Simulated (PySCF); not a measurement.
AlCl2FH2O, neutral, multiplicity 1. Atoms are numbered in the order given.

```xyz
7

Al     0.2571    -0.0860    -0.0809
F      1.7296    -0.8687    -0.2431
Cl    -0.1477     0.7975     1.8064
Cl    -0.5505     0.8054    -1.8033
O     -0.7270    -1.7563     0.2350
H     -1.1144    -1.7580     1.1278
H     -0.1085    -2.5056     0.1790
```

Geometry optimised at B3LYP-D3(BJ)/def2-SVP. The structure was generated by enumeration; whether it is a known compound was not checked.

Computed with r2SCAN/def2-TZVP (PySCF).

ESP charges are fitted to the potential on shells at 1.4 to 2.0 van der Waals radii. Atomic charges (e):

```json
[
 {"atom": "Al1", "ESP fit": "0.66", "Löwdin": "-0.99", "IAO": "1.17", "meta-Löwdin": "1.06"},
 {"atom": "F2", "ESP fit": "-0.38", "Löwdin": "-0.05", "IAO": "-0.60", "meta-Löwdin": "-0.56"},
 {"atom": "Cl3", "ESP fit": "-0.29", "Löwdin": "[?]", "IAO": "-0.41", "meta-Löwdin": "-0.38"},
 {"atom": "Cl4", "ESP fit": "-0.25", "Löwdin": "[?]", "IAO": "-0.38", "meta-Löwdin": "-0.35"},
 {"atom": "O5", "ESP fit": "-0.59", "Löwdin": "[?]", "IAO": "-0.61", "meta-Löwdin": "-0.56"},
 {"atom": "H6", "ESP fit": "0.40", "Löwdin": "[?]", "IAO": "0.41", "meta-Löwdin": "0.39"},
 {"atom": "H7", "ESP fit": "0.45", "Löwdin": "[?]", "IAO": "0.41", "meta-Löwdin": "0.40"}
]
```

### Question
Complete the blanks. (An estimate is asked for; the answer gives what the named calculation found.)

### Answer

- Cl3, Löwdin: 0.25
- Cl4, Löwdin: 0.29
- O5, Löwdin: 0.06
- H6, Löwdin: 0.22
- H7, Löwdin: 0.22
